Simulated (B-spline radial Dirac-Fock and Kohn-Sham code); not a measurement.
**Ionisation of each subshell: N³⁺**

System: the N³⁺ ion in the configuration 1s2 2s2, inside a Watson sphere of charge -3 and radius 1.6 Å (a model of the Madelung potential; inside it an electron's potential energy is raised by 27.0 eV); nuclear rms radius 2.5582 fm (A = 14).

The run's input, task.json:

```json
{"items": [{
  "Z": 7,
  "q": 3,
  "cfg": [[1, 0, 2], [2, 0, 2]],
  "A": 14,
  "rrms": 2.5582,
  "watson": [-3, 1.6],
  "do": ["binding"]
}]}
```

Command: `python xray_run.py task.json out`

The computed values come from a B-spline atomic structure program: Dirac-Fock (average of configuration) total-energy differences with a finite nucleus, the Breit interaction including its frequency dependence, and self-energy and vacuum-polarisation corrections. No correlation. Energies are counted from the vacuum level.

All terms are in eV, carry their sign (relaxation lowers the binding energy) and add up to the binding energy; ⟨r⟩ is the mean radius of the orbital in the initial state.

| subshell | −ε (Koopmans) | relaxation | Breit | QED | binding energy | ⟨r⟩ (bohr) |
| --- | --- | --- | --- | --- | --- | --- |
| K | 466.4 | -4.85 | -0.11 | -0.03 | 461.4 | 0.227 |
| L1 | 48.34 | -0.31 | -0.01 | 0.00 | 48.03 | 1.112 |
